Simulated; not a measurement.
`F[B]([SiH3])[AlH][AsH2]`. Charge 0, multiplicity 1.

```xyz
11

F     1.830    1.060    1.505
B     0.773    0.799    0.740
Si    0.603    1.780   -1.050
Al   -0.674   -0.698    1.333
As   -0.422   -2.992    0.545
H    -0.829    2.135   -1.270
H     0.976    0.811   -2.124
H     1.436    3.005   -1.201
H    -1.930   -0.371    2.255
H    -1.869   -3.009    0.071
H     0.106   -2.522   -0.804
```

Question: List the harmonic frequencies (cm⁻¹, unscaled) at PBE0-D4/def2-TZVP. (Best estimate.)

Answer: The calculation gave: 19, 39, 58, 84, 126, 221, 278, 312, 356, 392, 450, 461, 537, 586, 644, 750, 883, 928, 935, 980, 1256, 1896, 2191, 2198, 2202, 2215, 2215.

Question: Is this a minimum?

Answer: Yes, all 27 modes are real.

Question: Give the ideal-gas thermochemistry at 298.15 K and 1 bar (rigid rotor, harmonic oscillator; point group C1, symmetry number 1).

Answer: Zero-point energy 138.8 kJ/mol; H(298) − E = 168.2 kJ/mol; entropy 441.2 J/(mol·K), of which translation 172.6, rotation 125.6, vibration 143.1; G(298) − E = 36.7 kJ/mol. Modes under 100 cm⁻¹ are hindered rotations or soft bends, so the harmonic entropy is rough.

Wall times of runs on this molecule (11 atoms): PBE0-D4/def2-TZVP relaxation, 2.3 min; PBE0-D4/def2-TZVP vibrational analysis, 5.1 min. They ran on 4 threads (processor not recorded). The program was a development build.
